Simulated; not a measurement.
Values are calculated unless marked as measured or tabulated.
Question: Orbital eigenvalues (eV) of the rutherfordium ion Rf+, [Rn] 5f14 6d1 7s2, of relativity; Dirac values are averaged over j with weights 2j + 1. Spin-unpolarised spherical Kohn-Sham, PBE, point nucleus unless stated (finite: rms radius 5.9532 fm), a radial shooting solver on a logarithmic mesh with Libxc functionals. A level marked "c x" has the speed of light scaled by that factor and shares open shells by 2j + 1; other Dirac levels either fill j = l - 1/2 first or share by 2j + 1.

| shell | non-rel. |
|---|---|
| 4s | -1628.0 |
| 4p | -1469.0 |
| 4d | -1170.7 |
| 4f | -752.02 |
| 5s | -368.97 |
| 5p | -302.51 |
| 5d | -183.49 |
| 6s | -57.754 |
| 5f | -38.885 |
| 6p | -38.863 |
| 6d | -12.208 |
| 7s | -10.140 |

Give the values at the level "Dirac, 2j+1 shares, finite nucleus".

Answer: 
shell  Dirac, 2j+1 shares, finite nucleus  change of magnitude (%)
4s                                -2207.7                   +35.61
4p                                -1688.2                   +14.93
4d                                -1160.3                    -0.89
4f                                -690.77                    -8.15
5s                                -528.61                   +43.27
5p                                -357.24                   +18.09
5d                                -176.86                    -3.61
6s                                -84.953                   +47.10
5f                                -25.489                   -34.45
6p                                -44.121                   +13.53
6d                                -9.4156                   -22.87
7s                                -12.464                   +22.92

Time and hardware: of two timed runs behind this, the shorter took 0.15 s of wall time and the longer 0.21 s, on one thread (processor not recorded).
